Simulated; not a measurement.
C3H4AuFN2⁺, that is Au(pzH)F with one electron fewer. Total charge 1; doublet. Geometry PBE-D4/def2-SVP, that of the neutral singlet; atoms count from 1.

Cartesian coordinates in Å:
```
Au -1.7307 1.8946 0.4795
N -0.4249 0.4398 0.0425
C -0.1660 -0.1972 -1.1175
C 0.8513 -1.1568 -0.9280
C 1.1957 -1.0647 0.4192
N 0.4084 -0.0987 0.9595
H -0.7260 0.0720 -2.0189
H 1.2800 -1.8301 -1.6760
H 1.9302 -1.6050 1.0253
H 0.3742 0.2477 1.9198
F -2.9923 3.2984 0.8946
```

In the def2 sets Au takes a core potential; there is no spin–orbit coupling.

(1) Estimate the Mulliken populations from the PBE0/def2-TZVP orbitals of the program.

(2) Where does the spin sit?

(3) And the Mayer bond orders between heavy atoms (over 0.3)?

Answers

(1) 
| atom | charge (e) | spin (α − β) | d electrons |
| --- | --- | --- | --- |
| Au1 | 0.68 | 0.40 | 9.23 |
| N2 | -0.20 | 0.11 | – |
| C3 | -0.03 | -0.02 | – |
| C4 | -0.07 | 0.06 | – |
| C5 | 0.00 | 0.16 | – |
| N6 | -0.07 | -0.03 | – |
| H7 | 0.21 | 0.00 | – |
| H8 | 0.22 | 0.00 | – |
| H9 | 0.23 | -0.01 | – |
| H10 | 0.31 | 0.00 | – |
| F11 | -0.28 | 0.32 | – |
Mulliken values depend strongly on the basis.

(2) Summed by element: Au 0.40, N 0.08, C 0.20, H -0.01, F 0.32, of 1 unpaired in all. Largest on single atoms: Au1 0.40, F11 0.32, C5 0.16.

(3) Au1–N2 0.82 (2.00 Å); Au1–F11 0.87 (1.93 Å); N2–C3 1.35 (1.35 Å); N2–N6 1.06 (1.35 Å); C3–C4 1.48 (1.41 Å); C4–C5 1.39 (1.39 Å); C5–N6 1.34 (1.36 Å).
